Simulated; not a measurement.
Es73+, configuration [Ar] 3d8 (the NIST ground configuration). Calculated with a radial shooting solver on a logarithmic mesh with Libxc functionals: non-relativistic Kohn-Sham, LB94 model potential, spin-polarised, spherical densities, point nucleus; open shells are filled with parallel spins first (spin-orbit coupling, left out, can overturn this in heavy ions); relativity is left out, which matters for an element this heavy. Some entries of the table are withheld. Estimate them.

| orbital | occ. | eigenvalue (hartree) | <r^2> (bohr^2) | <r> (bohr) |
|---|---|---|---|---|
| 1s down | 1 | -4502.135 | 0.0003107 | 0.01525 |
| 1s up | 1 | -4502.115 | 0.0003107 | 0.01525 |
| 2s up | 1 | -948.0803 | 0.004703 | 0.06340 |
| 2s down | 1 | -947.9569 | 0.004700 | 0.06338 |
| 2p up | 3 | -926.8158 | (1) | 0.05339 |
| 2p down | 3 | -926.7722 | (2) | 0.05337 |
| 3s up | 1 | -370.3356 | (3) | 0.1525 |
| 3s down | 1 | -369.8775 | (4) | 0.1526 |
| 3p up | 3 | -360.4937 | 0.02382 | 0.1438 |
| 3p down | 3 | -359.9994 | 0.02385 | 0.1439 |
| 3d up | 5 | (5) | 0.01764 | 0.1236 |
| 3d down | 3 | (6) | 0.01765 | 0.1237 |

Answer. 
(1) 2p up <r^2> (bohr^2): 0.003441
(2) 2p down <r^2> (bohr^2): 0.003439
(3) 3s up <r^2> (bohr^2): 0.02641
(4) 3s down <r^2> (bohr^2): 0.02643
(5) 3d up eigenvalue (hartree): -342.9954
(6) 3d down eigenvalue (hartree): -342.4878

Time and hardware: the run behind this took 0.14 s on one thread (processor not recorded).
